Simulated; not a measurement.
Ne3+, configuration [He] 2s2 2p3. All-electron calculation, non-relativistic Kohn-Sham, SCAN, spin-polarised, spherical densities, point nucleus; open shells are filled with parallel spins first; meta-GGA in the generalised Kohn-Sham scheme. Program: a radial shooting solver on a logarithmic mesh with Libxc functionals.

Normalised radial functions P(r) = r R(r), r in bohr:

```
   r/bohr * 1s up, o 2s up, + 2p up (the largest magnitude, 2.26, reaches the edge; | marks zero, & curves that meet)
  0.01385                             + o      *
   0.0155                             +  o      *
  0.01733                             +  o       *
  0.01939                             +  o        *
  0.02169                             +  o         *
  0.02426                             +   o         *
  0.02713                             +   o          *
  0.03035                             +   o           *
  0.03394                             +    o            *
  0.03796                             |+   o             *
  0.04246                             |+   o              *
   0.0475                             |+    o              *
  0.05312                             |+    o                *
  0.05942                             |+    o                 *
  0.06646                             |+    o                  *
  0.07494                             | +    o                  *
  0.08382                             | +    o                  *
  0.09375                             | +   o                    *
   0.1049                             |  +  o                    *
   0.1173                             |  +  o                    *
   0.1312                             |   +o                    *
   0.1467                             |   o+                   *
   0.1641                             |  o +                  *
   0.1836                             | o   +               *
   0.2053                             |o     +            *
   0.2297                            o|       +         *
   0.2569                          o  |        +      *
   0.2873                         o   |         +  *
   0.3214                       o     |          &
   0.3595                     o       |       *   +
   0.4021                   o         |     *     +
   0.4533                 o           |   *        +
   0.5071                o            |  *         +
   0.5672               o             | *          +
   0.6344               o             |*           +
   0.7096               o             |*           +
   0.7936                o            *           +
   0.8877                 o           *          +
   0.9929                  o          *         +
    1.111                    o        *       +
    1.242                      o      *      +
    1.389                       o     *    +
    1.554                         o   *   +
    1.738                          o  *  +
    1.944                           o * +
    2.175                            o*+
    2.432                            o*+
    2.743                             &
    3.068                             &
    3.431                             &
    3.838                             &
    4.293                             &
    4.801                             &
     5.37                             &
    6.007                             &
```

1s up: eigenvalue -921.67 eV, 0 radial nodes, <r> = 0.158 bohr, 90 % of the charge inside 0.283 bohr. 2s up: eigenvalue -109.13 eV, 1 radial node at r = 0.217 bohr, <r> = 0.786 bohr, 90 % of the charge inside 1.23 bohr. 2p up: eigenvalue -85.379 eV, 0 radial nodes, <r> = 0.741 bohr, 90 % of the charge inside 1.22 bohr.

Run time: the run behind this took 0.56 s (wall time) on one thread (processor not recorded).
